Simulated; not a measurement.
Basis-set extrapolation for C2H6FSi (`CC[SiH]F`) radical (PBE0-D4/def2-TZVP geometry, frozen core). Multiplicity 2, UHF reference.

```json
{"": "HF", "def2-TZVPP": "-467.716304", "def2-QZVPP": "-467.734317"}
{"": "MP2 correlation", "def2-TZVPP": "-0.704701", "def2-QZVPP": "-0.759502"}
{"": "CCSD(T) correlation", "def2-TZVPP": "-0.768100", "def2-QZVPP": "not run"}
```

Energies in hartree. Use E(X) = E(∞) + A·exp(−7.88·√X) for Hartree–Fock and E(X) = E(∞) + B·X^(−2.97) for correlation, with X = 3 and 4, and add CCSD(T) minus MP2 of the smaller set to the MP2 limit.

Q: What is the CCSD(T) energy at the basis-set limit?

A: HF limit: -467.734317 + (-0.018013) × 0.13774 = -467.73680. MP2 limit: -0.759502 + (-0.054801) × 0.74074 = -0.80010. Higher-order term: -0.768100 − (-0.704701) = -0.06340. Total: -468.60030 hartree, 304.3 kJ/mol below CCSD(T)/def2-TZVPP.

Wall times of runs on this molecule (10 atoms): PBE0-D4/def2-TZVPP single point, 3.4 s; CCSD(T)/def2-TZVPP single point, 3.9 min. They ran on 4 threads of Arm Neoverse V2. The hosts were shared with other jobs. The program was a development build.
